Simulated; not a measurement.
Values are calculated unless marked as measured or tabulated.
Ionisation ladder of americium, from Am I to Am XXII. Each ion is in the ground configuration listed by NIST, and IE = E(next ion) - E(this ion). Code: a radial shooting solver on a logarithmic mesh with Libxc functionals. Model: non-relativistic Kohn-Sham, TPSS, spin-polarised, spherical densities, point nucleus; open shells are filled with parallel spins first (spin-orbit coupling, left out, can overturn this in heavy ions); meta-GGA in the generalised Kohn-Sham scheme; relativity is left out, which matters for an element this heavy.

| species | configuration | IE, Delta-SCF (eV) | <r> HOMO (bohr) | IE, NIST (eV) | kind | error (eV) |
|---|---|---|---|---|---|---|
| Am I | [Rn] 5f7 7s2 | 4.943 | 4.96 | 5.974 | exp. | -1.031 |
| Am II | [Rn] 5f7 7s1 | 9.970 | 4.32 | 11.7 | semi-emp. | -1.730 |
| Am III | [Rn] 5f7 | 30.347 | 1.18 | 21.7 | semi-emp. | +8.647 |
| Am IV | [Rn] 5f6 | 45.746 | 1.13 | 36.8 | semi-emp. | +8.946 |
| Am V | [Rn] 5f5 | 62.309 | 1.10 | 50 | theory | +12.309 |
| Am VI | [Rn] 5f4 | 79.894 | 1.06 | 68 | theory | +11.994 |
| Am VII | [Rn] 5f3 | 94.292 | 1.61 | 95 | theory | -0.708 |
| Am VIII | [Hg] 5f3 6p5 | 107.36 | 1.58 | 110 | theory | -2.6 |
| Am IX | [Hg] 5f3 6p4 | 120.42 | 1.56 | 125 | theory | -4.6 |
| Am X | [Hg] 5f3 6p3 | 139.46 | 1.52 | 141 | theory | -1.5 |
| Am XI | [Hg] 5f3 6p2 | 164.32 | 1.50 | 163 | theory | +1.3 |
| Am XII | [Hg] 5f2 6p2 | 185.89 | 1.46 | 184 | theory | +1.9 |
| Am XIII | [Hg] 5f1 6p2 | 208.12 | 1.43 | 206 | theory | +2.1 |
| Am XIV | [Hg] 6p2 | 206.88 | 1.40 | 225 | theory | -18.1 |
| Am XV | [Hg] 6p1 | 221.96 | 1.39 | 242 | theory | -20.0 |
| Am XVI | [Hg] | 259.32 | 1.31 | 284 | theory | -24.7 |
| Am XVII | [Xe] 4f14 5d10 6s1 | 277.38 | 1.29 | 305 | theory | -27.6 |
| Am XVIII | [Xe] 4f14 5d10 | 432.55 | 0.774 | 424 | theory | +8.6 |
| Am XIX | [Xe] 4f14 5d9 | 460.66 | 0.766 | 451 | theory | +9.7 |
| Am XX | [Xe] 4f14 5d8 | 489.06 | 0.759 | 481 | theory | +8.1 |
| Am XXI | [Xe] 4f14 5d7 | 517.73 | 0.752 | 511 | theory | +6.7 |
| Am XXII | [Xe] 4f14 5d6 | 546.63 | 0.745 | 541 | theory | +5.6 |

Reference values: NIST Atomic Spectra Database (exp. = measured, semi-emp. = semi-empirical, theory = theoretical value adopted there). Errors are taken from the NIST values before rounding. The ionisation energy per charge of the ion left behind rises most, in proportion, at Am III ([Rn] 5f7), from 4.985 to 10.116 eV. Against the entries that are not theoretical the mean signed error is +8.0 % and the largest +39.8 %. Relativity is left out here, which matters for elements this heavy. Open shells are spherical and high-spin; term and fine-structure splittings are not resolved. Where the value falls from one ion to the next, the NIST configurations are not the lowest of this model.

Run times: 23 timed runs behind this needed 0.23 to 3.7 s of wall time each (median 0.25 s), on one thread (processor not recorded).
